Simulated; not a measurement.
Results of a calculation; reference values are marked as such.
All-electron atom: Db11+ in [Rn] 5f8. Code: a radial shooting solver on a logarithmic mesh with Libxc functionals. Model: Dirac Kohn-Sham, PBE, spin-unpolarised, spherical densities, point nucleus; open shells are shared between the two j in proportion to 2j + 1.

Spin-orbit splittings of the eigenvalues, e(l+1/2) - e(l-1/2), with zeta = 2 splitting/(2l+1) and mean radii in bohr:

| shell | occ. | splitting (eV) | zeta (eV) | <r> j=l-1/2 | <r> j=l+1/2 |
|---|---|---|---|---|---|
| 2p | 6 | 7593 | 5062 | 0.03589 | 0.04810 |
| 3p | 6 | 1809 | 1206 | 0.1111 | 0.1328 |
| 3d | 10 | 331.7 | 132.7 | 0.1136 | 0.1197 |
| 4p | 6 | 502.6 | 335.0 | 0.2529 | 0.2935 |
| 4d | 10 | 86.03 | 34.41 | 0.2859 | 0.2972 |
| 4f | 14 | 24.62 | 7.033 | 0.2777 | 0.2830 |
| 5p | 6 | 138.4 | 92.27 | 0.5249 | 0.6045 |
| 5d | 10 | 20.79 | 8.315 | 0.6449 | 0.6690 |
| 5f | 8 | 4.249 | 1.214 | 0.7828 | 0.7967 |
| 6p | 6 | 33.66 | 22.44 | 1.084 | 1.239 |

Cost: the run behind this took 0.24 s of wall time on one thread (processor not recorded).
